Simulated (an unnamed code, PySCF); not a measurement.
Cl₃Sc, charge -1, doublet, geometry from GFN2-xTB (such geometries of metal compounds can be far from the true shape) (the multiplicity is a formal guess) (a gas-phase anion, which may not be bound at this level). Base run: CASSCF(5,6)/6-31G run with PySCF.

Here is a job for PySCF.
```python
from pyscf import gto, scf, mcscf
import numpy

mol = gto.M(
    atom='''
Sc   -0.000000   -0.000000   -0.000000
Cl    2.171581   -0.391505   -0.624244
Cl   -0.823194   -0.926461    1.929441
Cl   -1.348387    1.317966   -1.305197
''',
    basis='6-31g',
    charge=-1,
    spin=1,
    verbose=4,
)

mf = scf.ROHF(mol)
mf.kernel()
mc = mcscf.CASSCF(mf, 6, 5)
mc.fix_spin_(ss=0.75)
mc.kernel()
occ = numpy.linalg.eigvalsh(mc.fcisolver.make_rdm1(mc.ci, mc.ncas, mc.nelecas))[::-1]
ss = mc.fcisolver.spin_square(mc.ci, mc.ncas, mc.nelecas)[0]
print('natural occupations', occ.round(4), ' <S^2>', round(ss, 4))
```

Programs used: unnamed code, PySCF; a row that names a program was run with it.

Each row names what was changed in the base input (with any setting that the change needs).

| change | ΔE vs base (kcal/mol) | natural occupations | <S^2> of the state | outcome |
|---|---|---|---|---|
| base | 0.000 | 1.99 1.99 1.00 0.01 0.01 0.00 | 0.75 | converged |
| orbitals = fixed (CASCI); correction = SC-NEVPT2 | -177.6 | 2.00 2.00 1.00 0.00 0.00 0.00 | 0.75 | converged |
| conv_tol = 1e-5 | -0.029 | 1.99 1.99 1.00 0.01 0.01 0.00 | 0.75 | converged |
| code = unnamed; correction = SC-NEVPT2, all electrons | -185.9 | - | - | converged |
| fix_spin_ = off | -0.030 | 1.99 1.99 1.00 0.01 0.01 0.00 | 0.75 | converged |
| active space = 7 electrons, 5 orbitals | 10.02 | 2.00 2.00 2.00 1.00 0.00 | 0.75 | converged, but not to the lowest solution |
| active space = 7 electrons, 9 orbitals | - | - | - | not converged |
| active space = 9 electrons, 9 orbitals | - | - | - | not converged |
| active space = 5 electrons, 4 orbitals | ___ | ___ | 0.75 | converged |
| state_average = 2 states | 0.79 | - | - | converged |
| active space = 3 electrons, 5 orbitals | - | - | - | not converged |

Question: What belongs in the gaps?

Answer: 
- active space = 5 electrons, 4 orbitals, ΔE vs base (kcal/mol): 7.60
- active space = 5 electrons, 4 orbitals, natural occupations: 2.00 1.99 1.00 0.01

The space of 7 electrons in 5 orbitals contains that of 5 in 4, so its lowest solution cannot lie higher: its 10.02 kcal/mol belongs to a higher local solution and is no effect of the larger space.

Active orbitals are taken around the Fermi level unless the row says otherwise; CASSCF can end in different local minima, and two programs can end on different orbitals. State-averaged rows give the lowest state.

Open shells are given as the SCF converged; they aren't shown to be the lowest states, and a large step between rows can be another state.

The unnamed code warned in this series: other orbitals give a lower active-space energy.

A gas-phase anion may not be bound at this level; its values then depend on the basis.
